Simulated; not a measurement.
**One reagent, a row of partners**

Four-centre ligand exchange: SiH₄ meets different reagents, and the same bond of it breaks. Each row is one chosen step, not always the lowest open to these reactants.

Gas-phase electronic energies, without zero-point energy, by CCSD(T) at an estimated basis limit (MP2 extrapolated from triple and quadruple zeta, plus CCSD(T) − MP2 in triple zeta); the program, def2-TZVPP and QZVPP, frozen cores, on PBE0-D4/def2-TZVP structures. Extrapolation: Hartree–Fock as exp(−7.88 √X), correlation as X^−2.97. All energies, in kcal/mol, count from the separated reactants, without counterpoise correction; the start and end structures are the complexes reached by relaxing down from the saddle, and deeper ones may exist. Brackets give SMILES, or, where every atom is bracketed, only which atoms are joined. Steps whose reference was doubtful or whose search ended elsewhere are left out.

| reactants | products | broken | formed | start structure | saddle | end structure | saddle by PBE0-D4/TZ |
| --- | --- | --- | --- | --- | --- | --- | --- |
| C₂H₇AlO ([CH3][Al]([CH3])[OH]) + SiH₄ | CH₇AlOSi ([CH3][Al]([OH])[SiH3]) + CH₄ | Al–C, H–Si | Al–Si, C–H | -3.89 | ? | -4.82 | 29.96 |
| BNH₄ ([BH2][NH2]) + SiH₄ | BSiH₅ ([BH2][SiH3]) + NH₃, still joined by a dative B–N bond | B–N, H–Si | B–Si, H–N | -1.41 | 47.99 | 5.89 | 40.13 |
| SiH₄O ([OH][SiH3]) + SiH₄ | Si₂H₆ ([SiH3][SiH3]) + H₂O | H–Si, O–Si | H–O, Si–Si | -0.99 | 61.55 | 17.04 | 52.89 |
| SiNH₄Cl ([NH2][SiH2][Cl]) + SiH₄ | Si₂NH₇ ([NH2][SiH2][SiH3]) + HCl | Cl–Si, H–Si | Cl–H, Si–Si | -1.61 | 56.00 | 26.17 | 49.03 |
| BHOF₂ ([OH][B]([F])[F]) + SiH₄ | BSiH₃F₂ ([F][B]([F])[SiH3]) + H₂O | B–O, H–Si | B–Si, H–O | -1.29 | 60.22 | 30.39 | 52.94 |
| BF₃ ([F][B]([F])[F]) + SiH₄ | BSiH₃F₂ ([F][B]([F])[SiH3]) + HF | B–F, H–Si | B–Si, F–H | -1.34 | 64.62 | 34.79 | 57.26 |

Problem. Fit a straight line of the saddle against the PBE0-D4 saddle to the 5 complete rows, and use it to predict the missing value.

Solution. Means: x̄ = 50.45, ȳ = 58.08. Σ(x − x̄)(y − ȳ) = 165.4 and Σ(x − x̄)² = 167, so the slope is 0.990 (correlation 0.99). For x = 29.96: y = 58.08 + 0.990 × (29.96 − (50.45)) = 37.79 kcal/mol. The calculation gives 37.56 kcal/mol, so the line misses by 0.23 kcal/mol (this x lies outside the fitted range).

Above its own start structure that saddle lies 41.46 kcal/mol.

Problem. How do the PBE0-D4 saddles lie against the coupled-cluster estimate?

Solution. All lower, by 6.97 to 8.65 kcal/mol.

The T1 diagnostic stays at or below 0.014.

For scale, one of the runs: CCSD(T)/def2-TZVPP, 331 basis functions, launched by `dft run in.yaml --threads 8 --pin off --events-out ev --progress --plain --max-ram 19148MiB`. Hardware: 8 CPU threads of an Arm Neoverse V2, shared host. Wall time 3.7 min; peak host memory 14 GiB.
